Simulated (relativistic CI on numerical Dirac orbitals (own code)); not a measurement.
## Slater and spin-orbit integrals, Es LIX

Calculated at this level of theory: Dirac-Coulomb-Breit CI, KLI orbitals optimised for each configuration, a model potential for QED, unscaled Slater integrals (own radial code, finite nucleus).

Slater integrals F^k, G^k are unscaled and averaged over j, outside the closed core [Ar] 3d10; ζ comes from projecting the Hamiltonian with its Breit term on Σ l·s of the shell.

- 4s2 4p6 4d5: F^2(4d,4d) = 356490, F^4(4d,4d) = 242880, ζ(4d) = 271260 cm⁻¹; <r>(4d) = 0.2788, <r^2>(4d) = 0.08908 (bohr units).
- 4s2 4p6 4d4 4f: F^2(4d,4d) = 356310, F^4(4d,4d) = 242750, ζ(4d) = 271000, F^2(4d,4f) = 361010, F^4(4d,4f) = 233650, G^1(4d,4f) = 346730, G^3(4d,4f) = 246080, G^5(4d,4f) = 182970, ζ(4f) = 58561 cm⁻¹; <r>(4d) = 0.279, <r^2>(4d) = 0.08919, <r>(4f) = 0.2551, <r^2>(4f) = 0.07339 (bohr units).
- 4s2 4p5 4d6: ζ(4p) = 2.3414e+06, F^2(4d,4d) = 356430, F^4(4d,4d) = 242830, F^2(4p,4d) = 355800, G^1(4p,4d) = 436550, G^3(4p,4d) = 280040, ζ(4d) = 270630 cm⁻¹; <r>(4p) = 0.2779, <r^2>(4p) = 0.08792, <r>(4d) = 0.2788, <r^2>(4d) = 0.0891 (bohr units).

Question: Give the Racah parameters of the d shell in 4s2 4p6 4d5.

Answer: B = F²/49 − 5F⁴/441 = 4522 cm⁻¹ and C = 35F⁴/441 = 19276 cm⁻¹.

Averages of the first 9 configurations, taken without configuration mixing, which lowers the lowest level and can move excited configurations by several eV; other configurations of the list can lie among them:

```json
{"Configuration": "4s2 4p6 4d5", "Parity": "even", "States": "252", "Average energy above the lowest level (eV)": "171.5"}
{"Configuration": "4s2 4p6 4d4 4f", "Parity": "odd", "States": "2940", "Average energy above the lowest level (eV)": "533.7"}
{"Configuration": "4s2 4p5 4d6", "Parity": "odd", "States": "1260", "Average energy above the lowest level (eV)": "645.0"}
{"Configuration": "4s 4p6 4d5 4f", "Parity": "odd", "States": "7056", "Average energy above the lowest level (eV)": "1487.5"}
{"Configuration": "4p6 4d7", "Parity": "even", "States": "120", "Average energy above the lowest level (eV)": "2092.8"}
{"Configuration": "4p5 4d8", "Parity": "odd", "States": "270", "Average energy above the lowest level (eV)": "2561.8"}
{"Configuration": "4s2 4p6 4d3 5s2", "Parity": "even", "States": "120", "Average energy above the lowest level (eV)": "2316.6"}
{"Configuration": "4s2 4p6 4d2 4f 5s2", "Parity": "odd", "States": "630", "Average energy above the lowest level (eV)": "2676.9"}
{"Configuration": "4s 4p6 4d3 4f 5s2", "Parity": "odd", "States": "3360", "Average energy above the lowest level (eV)": "3632.6"}
```

Time and hardware: the calculation behind this took 1.4 s of wall time on one thread of Intel Xeon Platinum 8375C (Ice Lake). The host was shared with other jobs.
